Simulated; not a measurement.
Values are calculated unless marked as measured or tabulated.
Np40+, configuration [Kr] 4d10 4f7. Level of theory: Dirac Kohn-Sham, relativistic LDA (MacDonald-Vosko exchange, VWN5 correlation), spin-unpolarised, spherical densities, finite nucleus; open shells fill j = l - 1/2 first; Fermi nuclear charge, rms radius 5.7436 fm (a radial shooting solver on a logarithmic mesh with Libxc functionals).

Radial electron density D(r) = 4 pi r^2 rho(r):

| r (bohr) | D(r) (e/bohr) |
|---|---|
| 0.001319 | 33.95 |
| 0.001703 | 46.15 |
| 0.0022 | 61.40 |
| 0.002842 | 79.49 |
| 0.003672 | 99.41 |
| 0.004743 | 119.0 |
| 0.006127 | 134.9 |
| 0.007914 | 143.5 |
| 0.01022 | 142.3 |
| 0.01321 | 133.8 |
| 0.01706 | 126.5 |
| 0.02204 | 131.8 |
| 0.02846 | 153.2 |
| 0.03706 | 176.3 |
| 0.04788 | 175.4 |
| 0.06185 | 153.5 |
| 0.07989 | 147.1 |
| 0.1032 | 167.5 |
| 0.1333 | 162.1 |
| 0.1722 | 114.1 |
| 0.2224 | 93.23 |
| 0.2873 | 104.1 |
| 0.3712 | 77.40 |
| 0.4794 | 28.45 |
| 0.6193 | 4.557 |
| 0.8 | 0.2709 |
| 1.033 | 0.004792 |

D(r) has 4 maxima, at r = 0.00871, 0.0418, 0.115, 0.287 bohr, and minima at 0.0179, 0.0737, 0.215 bohr, inside which lie 2.07, 10.94, 30.27 electrons.

Time and hardware: the calculation behind this took 0.11 s on one thread (processor not recorded).
